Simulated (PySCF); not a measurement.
Ga(H)(OH)2(OH2) (GaH₅O₃), SMILES O.[OH][GaH][OH] (of its parts, which are bonded in the computed structure), neutral, multiplicity 1.

Coordinates come from a ωB97X-D3(BJ)/def2-SVP optimisation. One conformer was computed; it need not be the lowest.

All values below come from ωB97X-D3(BJ)/def2-SVP (PySCF 2.14.0).

Frequencies are harmonic and unscaled.

Computed vibrational spectrum:
```
mode  ν (cm⁻¹)  IR (km/mol)  Raman (Å⁴/amu)  depolarisation  moving atoms (share of kinetic energy)
----  --------  -----------  --------------  --------------  --------------------------------------
1           74          0.1             0.0               –                          O 73 %, H 22 %
2          165          1.4             2.0            0.75                           H 90 %, O 9 %
3          169        117.5             0.4            0.75                          O 72 %, H 26 %
4          204         38.4             0.6            0.59                 O 59 %, Ga 24 %, H 18 %
5          227         19.7             1.7            0.75                 H 64 %, O 23 %, Ga 13 %
6          337         60.6             0.4            0.39                 O 64 %, H 22 %, Ga 14 %
7          416         47.0             2.1            0.75                                  H 94 %
8          545         75.3             7.3            0.74                                  H 92 %
9          605        243.2            10.9            0.75                                  H 90 %
10         669         37.4             8.3            0.03                         O 85 %, Ga 12 %
11         687         21.3             6.1            0.75                 O 64 %, H 22 %, Ga 13 %
12         709        463.5             2.5            0.75                          H 83 %, O 14 %
13         721        106.9             2.3            0.75                          H 74 %, O 21 %
14         779          1.2             0.4            0.75                                  H 90 %
15         792        186.7             1.6            0.70                          H 89 %, O 10 %
16        1629         67.7             3.2            0.74                                  H 93 %
17        2038        163.8           131.4            0.17                                  H 99 %
18        3716         61.2            47.1            0.04                                  H 96 %
19        3796        193.2            12.1            0.75                                  H 93 %
20        3946         87.8            46.9            0.75                                  H 94 %
21        3946         18.0           145.6            0.16                                  H 94 %
```
